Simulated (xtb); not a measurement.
F₆In₂, singlet, from a rough starting geometry (GFN-xTB shapes and energies of metal compounds can be far from the true ones); GFN2-xTB (xtb 6.7.1).

Here is a job for xtb.
```
$ xtb mol.xyz --gfn 2 --opt vtight --json

# file mol.xyz
8

In     1.72207560    -0.01917580    -0.01262595
In    -1.71061617     0.02874745    -0.03684648
F      0.03968834     1.32294108    -0.00874373
F      2.49434095     0.00866279     1.74850647
F      2.49041330    -0.01076898    -1.80710471
F     -0.05456059    -1.33964707     0.00254466
F     -2.50226308     0.01768656     1.80229764
F     -2.50863834     0.01260853    -1.74333327
```

Problem. Write the output that xtb gives for this input, abridged.

Solution. 
```
   ID    Z sym.   atoms
    1   49 In     1, 2
    2    9 F      3-8

           -------------------------------------------------
          |                Calculation Setup                |
           -------------------------------------------------

molecular fragmentation (1/2 indicates fragments):
11111112
# atoms in fragment 1/2:     7     1
 fragment masses (1/2) :      324.63       19.00
CMA distance (Bohr)    :   6.094
constraining FC (au)   :  0.0500

           -------------------------------------------------
          |                 G F N 2 - x T B                 |
           -------------------------------------------------

          ...................................................
          :                      SETUP                      :
          :.................................................:
          :  # basis functions                  44          :
          :  # atomic orbitals                  42          :
          :  # shells                           18          :
          :  # electrons                        48          :
          :  max. iterations                   250          :
          :  Hamiltonian                  GFN2-xTB          :
          :  restarted?                      false          :
          :  GBSA solvation                  false          :
          :  PC potential                    false          :
          :  electronic temp.          300.0000000     K    :
          :  accuracy                    1.0000000          :
          :  -> integral cutoff          0.2500000E+02      :
          :  -> integral neglect         0.1000000E-07      :
          :  -> SCF convergence          0.1000000E-05 Eh   :
          :  -> wf. convergence          0.1000000E-03 e    :
          :  Broyden damping             0.4000000          :
          :  net charge                          0          :
          :  unpaired electrons                  0          :
          ...................................................

 iter      E             dE          RMSdq      gap      omega  full diag
   1    -31.0200722 -0.310201E+02  0.248E+01    2.62       0.0  T
   2    -31.0338448 -0.137726E-01  0.107E+01    3.01       1.0  T
   3    -31.0144647  0.193801E-01  0.824E+00    2.51       1.0  T
   4    -31.0444387 -0.299741E-01  0.777E-01    2.85       1.0  T
   5    -31.0444994 -0.607079E-04  0.589E-01    2.85       1.0  T
   6    -31.0446665 -0.167085E-03  0.480E-02    2.84       1.0  T
   7    -31.0446713 -0.477434E-05  0.326E-02    2.84       1.1  T
   8    -31.0446710  0.253471E-06  0.188E-02    2.84       1.9  T
   9    -31.0446715 -0.434793E-06  0.472E-03    2.84       7.5  T
  10    -31.0446715 -0.174836E-07  0.220E-03    2.84      16.1  T
  11    -31.0446715 -0.409500E-08  0.927E-04    2.84      38.1  T
  12    -31.0446715 -0.273168E-09  0.208E-04    2.84     169.6  T

   *** convergence criteria satisfied after 12 iterations ***

         :::::::::::::::::::::::::::::::::::::::::::::::::::::
         ::                     SUMMARY                     ::
         :::::::::::::::::::::::::::::::::::::::::::::::::::::
         :: total energy             -31.035424437717 Eh    ::
         :: gradient norm              0.023552963084 Eh/a0 ::
         :: HOMO-LUMO gap              2.840977122703 eV    ::
         ::.................................................::
         :: SCC energy               -31.044666847496 Eh    ::
         :: -> isotropic ES            0.106870750561 Eh    ::
         :: -> anisotropic ES          0.002747427267 Eh    ::
         :: -> anisotropic XC         -0.004469802148 Eh    ::
         :: -> dispersion             -0.005011975377 Eh    ::
         :: repulsion energy           0.009242409779 Eh    ::
         :: add. restraining           0.000000000000 Eh    ::
         :: total charge              -0.000000000000 e     ::
         :::::::::::::::::::::::::::::::::::::::::::::::::::::

      -----------------------------------------------------------
     |                   =====================                   |
     |                        A N C O P T                        |
     |                   =====================                   |
     |               Approximate Normal Coordinate               |
     |                Rational Function Optimizer                |
      -----------------------------------------------------------
      -----------------------------------------------------------
     |                   =====================                   |
     |                        A N C O P T                        |
     |                   =====================                   |
     |               Approximate Normal Coordinate               |
     |                Rational Function Optimizer                |
      -----------------------------------------------------------

          ...................................................
          :                      SETUP                      :
          :.................................................:
          :   optimization level         verytight          :
          :   max. optcycles                   200          :
          :   ANC micro-cycles                  20          :
          :   degrees of freedom                18          :
          :.................................................:
          :   RF solver                   davidson          :
          :   write xtbopt.log                true          :
          :   linear?                        false          :
          :   energy convergence         0.1000000E-06 Eh   :
          :   grad. convergence          0.2000000E-03 Eh/α :
          :   maxmium RF displ.          1.0000000          :
          :   Hlow (freq-cutoff)         0.1000000E-01      :
          :   Hmax (freq-cutoff)         5.0000000          :
          :   S6 in model hess.         20.0000000          :
[...]
 * total energy  :   -31.0372847 Eh     change       -0.8304767E-04 Eh
 * total energy  :   -31.0373209 Eh     change       -0.3611949E-04 Eh
 * total energy  :   -31.0373974 Eh     change       -0.7658147E-04 Eh
 * total energy  :   -31.0374360 Eh     change       -0.3854205E-04 Eh
 * total energy  :   -31.0374960 Eh     change       -0.6004936E-04 Eh
 * total energy  :   -31.0375291 Eh     change       -0.3310876E-04 Eh
 * total energy  :   -31.0375290 Eh     change        0.9493334E-07 Eh
 * total energy  :   -31.0375383 Eh     change       -0.9257408E-05 Eh
 * total energy  :   -31.0375415 Eh     change       -0.3164780E-05 Eh
 * total energy  :   -31.0375430 Eh     change       -0.1486425E-05 Eh
 * total energy  :   -31.0375433 Eh     change       -0.3301194E-06 Eh
 * total energy  :   -31.0375434 Eh     change       -0.1396390E-06 Eh
 * total energy  :   -31.0375435 Eh     change       -0.6899016E-07 Eh
   *** GEOMETRY OPTIMIZATION CONVERGED AFTER 48 ITERATIONS ***
[...]
         ::                     SUMMARY                     ::
         :::::::::::::::::::::::::::::::::::::::::::::::::::::
         :: total energy             -31.037543490380 Eh    ::
         :: gradient norm              0.000028131900 Eh/a0 ::
         :: HOMO-LUMO gap              2.793569836844 eV    ::
         ::.................................................::
         :: SCC energy               -31.045612675028 Eh    ::
         :: -> isotropic ES            0.103610414659 Eh    ::
         :: -> anisotropic ES          0.003317999803 Eh    ::
         :: -> anisotropic XC         -0.004083013747 Eh    ::
         :: -> dispersion             -0.004935889191 Eh    ::
         :: repulsion energy           0.008069184648 Eh    ::
         :: add. restraining           0.000000000000 Eh    ::
         :: total charge               0.000000000000 e     ::
         :::::::::::::::::::::::::::::::::::::::::::::::::::::

           -------------------------------------------------
          |                Property Printout                |
           -------------------------------------------------

    * Orbital Energies and Occupations

         #    Occupation            Energy/Eh            Energy/eV
      -------------------------------------------------------------
         1        2.0000           -0.8693751             -23.6569
       ...           ...                  ...                  ...
        12        2.0000           -0.5630280             -15.3208
        13        2.0000           -0.5590426             -15.2123
        14        2.0000           -0.5563252             -15.1384
        15        2.0000           -0.5498506             -14.9622
        16        2.0000           -0.5462445             -14.8641
        17        2.0000           -0.5458258             -14.8527
        18        2.0000           -0.5456874             -14.8489
        19        2.0000           -0.5456857             -14.8489
        20        2.0000           -0.5451200             -14.8335
        21        2.0000           -0.5439537             -14.8017
        22        2.0000           -0.5435293             -14.7902
        23        2.0000           -0.5418077             -14.7433
        24        2.0000           -0.5411975             -14.7267 (HOMO)
        25                         -0.4385357             -11.9332 (LUMO)
        26                         -0.4267989             -11.6138
        27                         -0.1667372              -4.5371
        28                         -0.1518006              -4.1307
        29                         -0.1100755              -2.9953
        30                         -0.1058258              -2.8797
        31                         -0.0571711              -1.5557
        32                         -0.0303482              -0.8258
        33                         -0.0096898              -0.2637
        34                          0.0898586               2.4452
        35                          0.1014934               2.7618
       ...                                ...                  ...
        42                          0.7723474              21.0166
      -------------------------------------------------------------
                  HL-Gap            0.1026618 Eh            2.7936 eV
             Fermi-level           -0.4898666 Eh          -13.3299 eV

     #   Z          covCN         q      C6AA      α(0)
     1  49 In       3.085     0.588   257.256    30.263
     2  49 In       3.085     0.588   257.256    30.263
     3   9 F        1.301    -0.223    11.463     4.001
     4   9 F        0.688    -0.183    11.071     3.928
     5   9 F        0.688    -0.183    11.071     3.928
     6   9 F        1.301    -0.223    11.463     4.001
     7   9 F        0.688    -0.183    11.072     3.928
     8   9 F        0.688    -0.183    11.072     3.928

 Mol. C6AA /au·bohr⁶  :       2618.412695
 Mol. C8AA /au·bohr⁸  :     218733.596830
 Mol. α(0) /au        :         84.240402

Wiberg/Mayer (AO) data.
largest (>0.10) Wiberg bond orders for each atom

 ---------------------------------------------------------------------------
     #   Z sym  total        # sym  WBO       # sym  WBO       # sym  WBO
 ---------------------------------------------------------------------------
     1  49 In   2.892 --     4 F    0.976     5 F    0.976     3 F    0.481
                             6 F    0.480
     2  49 In   2.893 --     8 F    0.976     7 F    0.976     6 F    0.481
                             3 F    0.481
     3   9 F    1.347 --     1 In   0.481     2 In   0.481
     4   9 F    1.302 --     1 In   0.976     5 F    0.180
     5   9 F    1.302 --     1 In   0.976     4 F    0.180
     6   9 F    1.347 --     2 In   0.481     1 In   0.480
     7   9 F    1.302 --     2 In   0.976     8 F    0.180
     8   9 F    1.302 --     2 In   0.976     7 F    0.180
 ---------------------------------------------------------------------------

Topologies differ in total number of bonds
Writing topology from bond orders to xtbtopo.mol

molecular dipole:
                 x           y           z       tot (Debye)
 q only:       -0.000       0.000      -0.000
   full:       -0.001       0.000       0.000       0.002
molecular quadrupole (traceless):
                xx          xy          yy          xz          yz          zz
 q only:        1.160       0.001       1.436      -0.023      -0.021      -2.596
  q+dip:       -3.249       0.064       4.624       0.011      -0.029      -1.375
   full:        0.749       0.033       5.032      -0.042      -0.051      -5.781

optimized geometry written to: xtbopt.xyz

           -------------------------------------------------
          | TOTAL ENERGY              -31.037543490380 Eh   |
          | GRADIENT NORM               0.000028131900 Eh/α |
          | HOMO-LUMO GAP               2.793569836844 eV   |
           -------------------------------------------------
```
